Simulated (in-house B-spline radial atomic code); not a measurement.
# Binding energies in the lawrencium ion Lr⁶⁺

NIST's tabulated ground configuration is [Rn] 5f11; each binding energy is the energy of the ion with one electron taken from that subshell, relaxed, less that of the parent. Computed with a radial B-spline atomic code at the basis-set limit: Dirac-Hartree-Fock, average of configuration, Fermi nucleus of rms radius 5.94651 fm. Energies include first-order Breit, QED and recoil terms.

```
subshell  X-ray name  binding energy (eV)   -ε (eV)  relaxation (eV)
      1s           K               153053  154273.6            115.8
      2s          L1              30189.6   30422.5             68.6
   2p3/2          L3              22455.6   22607.7             66.6
   3p1/2          M2               7580.3    7657.3             41.2
   3p3/2          M3               5969.1    6023.0             36.2
   3d3/2          M4                 5277    5330.4             40.5
   3d5/2          M5               4978.2    5026.1             38.9
      4s          N1               2283.5    2311.6             18.8
   4p1/2          N2               2071.1    2099.1             19.1
   4p3/2          N3               1624.2    1644.6             16.5
   4d3/2          N4               1293.2    1312.5             17.1
   4d5/2          N5               1215.3    1232.9             16.4
      5s          O1                616.6     626.5              7.4
   5p1/2          O2                525.6     534.9              7.2
   5p3/2          O3                408.3     414.8              5.7
   5d3/2          O4                273.1     278.4              5.0
   5d5/2          O5                255.4     260.1              4.6
      6s          P1                161.1     162.9              1.2
   6p1/2          P2                128.5     130.0              1.1
   6p3/2          P3                104.6     105.4              0.7
      5f           -                101.4     104.2              2.9
```

Relaxation = -ε minus the binding energy without Breit, QED and recoil terms.

Emission lines follow as differences of binding energies, with λ = 12398.42 eV·Å / E:

| line | holes | energy (eV) | wavelength (Å) |
| --- | --- | --- | --- |
| K-L3 | 1s → 2p3/2 | 130597.7 | 0.094936 |
| K-M3 | 1s → 3p3/2 | 147084.2 | 0.084295 |
| L3-M5 | 2p3/2 → 3d5/2 | 17477.4 | 0.7094 |
| L1-M3 | 2s → 3p3/2 | 24220.5 | 0.5119 |

Task: What screening constant σ does Moseley's law, E = (3/4)·13.6057 eV·(Z - σ)², need for K-L3?

Result: σ = -10.13.

Moseley's non-relativistic formula needs a falling, then negative, screening constant for heavy elements, because relativity binds the 1s electron more strongly than the formula allows.

Task: What does it cost to remove both a 2s and a 5p1/2 electron?

Result: 30752 eV, which is 36.76 eV more than the two single binding energies together.

Task: What does it cost to remove both a 3p3/2 and a 5f electron?

Result: 6095.5 eV, which is 24.95 eV more than the two single binding energies together.

Task: What does it cost to remove both a 3d5/2 and a 5p1/2 electron?

Result: 5538.3 eV, which is 34.53 eV more than the two single binding energies together.

Cost: 39 timed runs behind this took 1.4 to 1.7 s of wall time each (median 1.4 s), on one thread (processor not recorded).
